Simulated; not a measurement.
Lr II, configuration [Hg] 5f14 6p4 7s2 7p2 (not the ground configuration).

Method: scalar-relativistic Kohn-Sham, PBE, spin-polarised, spherical densities, point nucleus; open shells are filled with parallel spins first (spin-orbit coupling, left out, can overturn this in heavy ions); computed with a radial shooting solver on a logarithmic mesh with Libxc functionals.

Energy parts (hartree):
total: -37546.4938
kinetic: 47048.6456
electron-nucleus: -97657.9154
Hartree: 13644.7606
exchange-correlation: -581.9846

Orbitals (lengths in bohr, moments of r in powers of bohr; r(90%) holds 90 % of the orbital's charge):
orbital  occ.  eigenvalue (hartree)  r(90%)   <1/r>
1s up       1             -5673.092  0.0214   154.8
1s down     1             -5673.088  0.0214   154.8
2s up       1             -1110.608  0.0751   36.47
2s down     1             -1110.606  0.0751   36.47
2p up       3             -876.3957  0.0761   27.99
2p down     3             -876.3921  0.0761   27.99
3s up       1             -290.6159   0.182   13.22
3s down     1             -290.6137   0.182   13.22
3p up       3             -227.3161   0.196   10.90
3p down     3             -227.3137   0.196   10.90
3d up       5             -182.5499   0.186   9.952
3d down     5             -182.5475   0.186   9.952
4s up       1             -79.25995   0.379   5.788
4s down     1             -79.25601   0.379   5.788
4p up       3             -58.73163   0.420   4.888
4p down     3             -58.72749   0.420   4.888
4d up       5             -41.66739   0.444   4.401
4d down     5             -41.66294   0.444   4.402
4f up       7             -24.74640   0.443   4.059
4f down     7             -24.74225   0.443   4.059
5s up       1             -19.13046   0.752   2.694
5s down     1             -19.12216   0.752   2.694
5p up       3             -12.50307   0.867   2.258
5p down     3             -12.49604   0.866   2.258
5d up       5              -6.58053    1.02   1.901
5d down     5              -6.57012    1.02   1.903
5f up       7              -1.19905    1.51   1.364
5f down     7              -1.16861    1.50   1.375
6s up       1              -3.38630    1.64   1.151
6s down     1              -3.33162    1.64   1.157
6p up       3              -1.81544    2.08  0.8919
6p down     1              -1.75100    2.09  0.8917
6d up       0              -0.57054    3.30  0.5815
6d down     0              -0.51501    3.30  0.5774
7s up       1              -0.61422    4.06  0.4428
7s down     1              -0.56560    4.05  0.4458
7p up       2              -0.34033    5.38  0.3296
7p down     0              -0.28844    5.51  0.3262

The highest occupied level is 7p up at -9.261 eV. The configuration is held as typed, so some empty levels lie below it. Spin moment in Bohr magnetons: 4. The density falls to 0.001 e/bohr^3 at r = 5.14 bohr.

The run behind this took 0.59 s of wall time on one thread (processor not recorded).
